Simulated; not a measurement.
Input (CCSD(T)/def2-SVPD):

Input:
```yaml
crystal:
  periodic: [false, false, false]
  atoms:
    - {symbol: Pb, position_ang: [-0.00000000, -0.00000000, -0.40746333]}
    - {symbol: Cl, position_ang: [0.00000000, 0.00000000, 1.96541136]}
basis:
  gaussian:
    orbitals: def2-SVPD
total_charge: 1
magnetization: {spin_polarized: false}
correlation: {method: ccsd_t, electrons: outside_noble_gas}
output: {forces: true}
```

End of the output:

```
integrals: 0.03 GiB planned
666 factors; integrals over basis functions are off by at most 1.5e-4 eV
mean field: 0.15 GiB planned
mean field evaluation 1: about -17710.9342 eV, gradient 3.3e1 eV
mean field evaluation 2: about -17710.9893 eV, gradient 3.3e1 eV
mean field evaluation 4: about -17714.7099 eV, gradient 1.8e0 eV
mean field evaluation 8: about -17714.7500 eV, gradient 1.8e-1 eV
mean field evaluation 16: about -17710.9342 eV, gradient 3.3e1 eV
mean field -17714.75040906 eV, -651.0050700440 hartree, gradient 1.9e-6 eV, S^2 0.000000; 0 other end points of the search recorded, 0 dependent functions left out
14 core orbitals not correlated
reference -17714.75040906 eV, -651.0050700440 hartree; 5, 5 occupied and 40, 40 virtual orbitals, 666 factors
densities: 0.12 GiB planned
second order -5.04795723 eV of doubles, -0.00000000 eV of singles
coupled cluster: 0.10 GiB planned
cycle   1  -5.35068358 eV  change   -3.0e-1 eV  update   7.4e-2
cycle   2  -5.48768546 eV  change   -1.4e-1 eV  update   2.4e-2
cycle   3  -5.53575670 eV  change   -4.8e-2 eV  update   1.7e-2
cycle   4  -5.53250074 eV  change    3.3e-3 eV  update   5.2e-3
cycle   5  -5.53126036 eV  change    1.2e-3 eV  update   2.0e-3
cycle   6  -5.53142676 eV  change   -1.7e-4 eV  update   6.3e-4
cycle   7  -5.53145070 eV  change   -2.4e-5 eV  update   1.6e-4
cycle   8  -5.53146747 eV  change   -1.7e-5 eV  update   5.0e-5
cycle   9  -5.53146516 eV  change    2.3e-6 eV  update   1.6e-5
cycle  10  -5.53146088 eV  change    4.3e-6 eV  update   4.6e-6
perturbative correction -0.18763814 eV, -0.0068955744 hartree
the calculation of the forces begins
Total energy: -17720.46950808 eV, -651.2152430563 hartree
Atom 0 at    -0.000000    -0.000000    -0.407463 Å, force     0.000000    -0.000000    -0.874653 eV/Å
Atom 1 at     0.000000     0.000000     1.965411 Å, force    -0.000000    -0.000000     0.874653 eV/Å
Dipole moment:    -0.000000     0.000000    -0.645987 e Å
```
